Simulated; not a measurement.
Species: ruthenium atom, Ru (charge 0, quintet).

Quantity: electron affinity (to the quartet state of charge -1; a negative value means that the extra electron is unbound and the number depends on the basis; each state is the SCF solution reached for its spin; for the quartet the Hartree-Fock reference is unstable and T1 is 0.044), in eV. Cores are frozen in the correlated levels unless marked. UHF or UKS for open shells. No spin-orbit coupling. The frozen core is the preceding noble-gas configuration, with the filled d and f shells of earlier blocks. Past Kr the def2 sets carry scalar-relativistic core potentials. Anions need diffuse functions: def2-D sets add few. 

```tsv
level	program	electron affinity (eV)
SVWN5/def2-TZVPD	unnamed code	1.01
PBE/def2-TZVPD	unnamed code	0.71
r2SCAN/def2-TZVPD	unnamed code	0.58
B3LYP/def2-TZVPD	unnamed code	0.81
PBE0/def2-TZVPD	unnamed code	0.53
BHLYP/def2-TZVPD	unnamed code	0.52
CAM-B3LYP/def2-TZVPD	unnamed code	0.69
wB97M-V/def2-TZVPD	unnamed code	0.75
wB97X-V/def2-TZVPD	unnamed code	0.57
wB97X/def2-TZVPD	unnamed code	1.07
B2PLYP/def2-TZVPD	unnamed code	0.60
CCSD/def2-SVPD	unnamed code	0.50
CCSD/def2-TZVPPD	unnamed code	0.52
CCSD/def2-QZVPPD	unnamed code	0.76
CCSD(T)/def2-SVPD	unnamed code	0.60
CCSD(T)/def2-TZVPPD	unnamed code	0.64
CCSD(T)/def2-QZVPPD	unnamed code	0.91
```

The program is an electronic-structure code.
